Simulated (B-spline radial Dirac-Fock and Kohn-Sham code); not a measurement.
**Ac³⁺: non-radiative channels of the 3d3/2 vacancy**

System: actinium as Ac³⁺, [Xe] 4f14 5d10 6s2 6p6.

The computed values come from a radial B-spline solver: a relativistic independent-particle model: LDA orbitals of the hole state, radiative multipoles to third order, Auger rates from the Coulomb interaction with a continuum orbital, Dirac-Fock energies. Kinetic energies are configuration averages from the vacuum level; the two-hole energies are estimated from single-hole states.

```tsv
transition	kinetic energy (eV)	width (meV)	share (%)
M4-M5O4	12.89	173	5.3
M4-N1N4	1345.2	99.5	3.1
M4-N2N4	1504.1	89.6	2.8
M4-N3N4	1691.9	174	5.4
M4-N1N6	1708.0	54.1	1.7
M4-N2N6	1864.2	38.6	1.2
M4-N4N4	1941.0	162	5.0
M4-N4N5	1976.1	318	9.8
M4-N4N6	2307.7	197	6.1
M4-N4N7	2313.0	233	7.2
M4-N5N6	2340.3	230	7.1
M4-N4O4	2554.4	48.5	1.5
M4-N4O5	2560.6	55.3	1.7
M4-N5O4	2589.4	38.7	1.2
M4-N6N6	2669.1	226	7.0
M4-N6N7	2676.8	650	20.0
```

The listed channels hold 86 % of the non-radiative rate. Summed by principal shells, of 3.25 eV in all: MNN 79.9 %, MNO 12.3 %, MMO 6.1 %, MNP 0.7 %, MOO 0.7 %, MMP 0.3 %.
